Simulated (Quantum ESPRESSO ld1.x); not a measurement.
The francium ion Fr54+, 33 electrons, occupied as [Ar] 3d10 4s2 4p3 (the NIST ground configuration). Calculated with ld1.x of Quantum ESPRESSO 7.5: non-relativistic Kohn-Sham, LDA (Slater exchange, VWN5 correlation), spin-unpolarised, spherical densities, point nucleus; relativity is left out, which matters for an element this heavy.

Radial electron density D(r) = 4 pi r^2 rho(r):

r (bohr),D(r) (e/bohr)
0.0005769,1.796
0.0006504,2.254
0.0007333,2.824
0.0008268,3.532
0.0009323,4.409
0.001051,5.490
0.001185,6.818
0.001336,8.443
0.001495,10.28
0.001685,12.64
0.0019,15.48
0.002142,18.86
0.002415,22.87
0.002723,27.56
0.003071,32.99
0.003462,39.18
0.003903,46.15
0.004401,53.83
0.004962,62.11
0.005595,70.81
0.006308,79.66
0.007112,88.28
0.008019,96.24
0.009042,103.1
0.01011,108.0
0.0114,111.4
0.01286,112.6
0.0145,111.7
0.01634,109.3
0.01843,106.3
0.02078,103.9
0.02343,103.5
0.02641,106.3
0.02978,113.1
0.03358,123.3
0.03786,135.4
0.04268,146.8
0.04813,154.5
0.05426,156.0
0.06118,150.7
0.06843,141.4
0.07716,130.5
0.08699,123.5
0.09809,123.3
0.1106,129.5
0.1247,136.9
0.1406,138.2
0.1585,128.0
0.1787,106.2
0.2015,78.86
0.2272,54.32
0.2562,38.30
0.2888,30.64
0.3257,26.80
0.3672,22.28
0.414,15.83
0.4631,9.517
0.5221,4.380
0.5887,1.550
0.6637,0.4118
0.7483,0.07976
0.8437,0.01090
0.9513,0.001011

D(r) has 3 maxima, at r = 0.0130, 0.0526, 0.135 bohr, and minima at 0.0225, 0.0927 bohr, inside which lie 1.94, 11.43 electrons.

The calculation behind this took 0.66 s of wall time on one thread (processor not recorded).
